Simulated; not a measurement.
Species: Ac. Configuration: [Rn] 6d1 7s2.

Calculated with a radial shooting solver on a logarithmic mesh with Libxc functionals: Dirac Kohn-Sham, PBE, spin-unpolarised, spherical densities, finite nucleus; open shells are shared between the two j in proportion to 2j + 1; Fermi nuclear charge, rms radius 5.6697 fm.

Energy parts (hartree):
| part | energy |
|---|---|
| total | -25773.4629 |
| kinetic | 31001.9290 |
| electron-nucleus | -66011.8643 |
| Hartree | 9686.8256 |
| exchange-correlation | -450.3533 |

Orbitals (lengths in bohr, moments of r in powers of bohr):
| orbital | occ. | eigenvalue (hartree) | <1/r> | <r> |
|---|---|---|---|---|
| 1s1/2 | 2 | -3923.244 | 115.6 | 0.01434 |
| 2s1/2 | 2 | -723.5552 | 29.03 | 0.05946 |
| 2p1/2 | 2 | -697.5061 | 29.00 | 0.04833 |
| 2p3/2 | 4 | -578.0904 | 21.93 | 0.05815 |
| 3s1/2 | 2 | -180.3955 | 10.60 | 0.1547 |
| 3p1/2 | 2 | -168.4379 | 10.51 | 0.1455 |
| 3p3/2 | 4 | -141.1720 | 8.649 | 0.1632 |
| 3d3/2 | 4 | -121.7922 | 8.552 | 0.1410 |
| 3d5/2 | 6 | -116.1660 | 8.163 | 0.1463 |
| 4s1/2 | 2 | -44.80846 | 4.534 | 0.3376 |
| 4p1/2 | 2 | -39.45328 | 4.426 | 0.3365 |
| 4p3/2 | 4 | -32.46931 | 3.785 | 0.3724 |
| 4d3/2 | 4 | -23.81612 | 3.600 | 0.3710 |
| 4d5/2 | 6 | -22.52109 | 3.464 | 0.3819 |
| 4f5/2 | 6 | -11.18311 | 3.180 | 0.3761 |
| 4f7/2 | 8 | -10.85695 | 3.129 | 0.3817 |
| 5s1/2 | 2 | -9.59977 | 1.980 | 0.7152 |
| 5p1/2 | 2 | -7.58131 | 1.868 | 0.7480 |
| 5p3/2 | 4 | -6.01553 | 1.633 | 0.8280 |
| 5d3/2 | 4 | -3.06385 | 1.402 | 0.9449 |
| 5d5/2 | 6 | -2.83710 | 1.353 | 0.9745 |
| 6s1/2 | 2 | -1.48071 | 0.8243 | 1.604 |
| 6p1/2 | 2 | -0.92163 | 0.7233 | 1.809 |
| 6p3/2 | 4 | -0.67550 | 0.6280 | 2.049 |
| 6d3/2 | 0.4 | -0.09125 | 0.3766 | 3.446 |
| 6d5/2 | 0.6 | -0.07739 | 0.3548 | 3.656 |
| 7s1/2 | 2 | -0.14493 | 0.2886 | 4.347 |
| 7p1/2 | 0 | -0.05757 | 0.2183 | 5.706 |
| 7p3/2 | 0 | -0.03945 | 0.1890 | 6.571 |

The highest occupied level is 6d5/2 at -2.106 eV. Summed over all electrons, <r^2> = 111.6 bohr^2, which gives a Langevin (diamagnetic) susceptibility term of -88.4 x 10^-6 cm^3/mol. The density falls to 0.001 e/bohr^3 at r = 5.55 bohr.

The calculation behind this took 0.28 s (wall time) on one thread of Arm Neoverse N1. The host was shared with other jobs, which can slow a run.
